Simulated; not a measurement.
**Four-centre ligand exchange**

Start structure (CH₁₃FSi₄, singlet), relaxed at PBE0-D4/def2-TZVP:

```
19
angstrom
Si -0.2699 0.1453 -0.2012
Si 2.0476 0.4209 -0.0293
Si -1.0911 2.1802 -1.0142
Si -1.0831 -0.1466 1.9733
C -0.7184 -1.2906 -1.3366
H 1.9220 -2.2418 0.7488
F 1.4420 -3.0339 0.6810
H 2.7112 0.5195 -1.3571
H 2.3842 1.6240 0.7765
H 2.7009 -0.7332 0.6771
H -2.5766 2.1434 -1.1098
H -0.5430 2.4680 -2.3689
H -0.7008 3.2883 -0.1013
H -2.5585 -0.3449 1.9527
H -0.4514 -1.3249 2.6257
H -0.7794 1.0664 2.7806
H -1.8039 -1.3850 -1.4129
H -0.3176 -1.1295 -2.3396
H -0.3142 -2.2258 -0.9446
```

The step: CH₁₂Si₄ ([CH3][Si]([SiH3])([SiH3])[SiH3]) + HF → CH₉FSi₃ ([CH3][Si]([F])([SiH3])[SiH3]) + SiH₄; bonds formed: Si1–F7, Si2–H6; bonds broken: Si1–Si2, H6–F7. Program: an electronic-structure code. Basis: def2-TZVPP and def2-QZVPP. Cores are frozen in the correlated methods. Extrapolation: Hartree–Fock as exp(−7.88 √X), correlation as X^−2.97. Energies below are by CCSD(T) at an estimated basis limit (MP2 extrapolated from triple and quadruple zeta, plus CCSD(T) − MP2 in triple zeta).

Question: What are the electronic barrier and the energy of the step, from the start structure to the end structure? (An estimate is asked for; the value comes from the calculation.)

Answer: The calculation gives: Barrier 182.6 kJ/mol; step energy -105.5 kJ/mol (downhill); reverse barrier, their difference, 288.2 kJ/mol. Barrier and step energy count from the start structure, the reverse barrier from the end structure.

The saddle point: One imaginary mode of 1071i cm⁻¹.
| pair | start (Å) | saddle (Å) | end (Å) |
| --- | --- | --- | --- |
| Si1–F7 | 3.72 | 2.02 | 1.62 |
| Si2–H6 | 2.78 | 1.77 | 1.48 |
| Si1–Si2 | 2.34 | 2.62 | 4.16 |
| H6–F7 | 0.93 | 1.23 | 3.00 |

Zero-point energy (harmonic, PBE0-D4): ZPE is 324.6 kJ/mol at the start and 314.2 kJ/mol at the saddle, so the barrier goes from 182.6 to 172.2 kJ/mol.

The T1 diagnostic stays at or below 0.015.

Labels in which every atom is bracketed show which atoms are joined, not bond orders.

For scale, one of the runs: CCSD(T)/def2-TZVPP, 412 basis functions, launched by `dft run in.yaml --threads 4 --pin off --events-out ev --progress --plain --max-ram 66560MiB --backend cuda --devices 0, --max-vram 37GiB`. Hardware: 4 CPU threads of an AMD EPYC 7R13 and a share of one NVIDIA H100, shared host. Wall time 21 s; peak host memory 1 GiB.
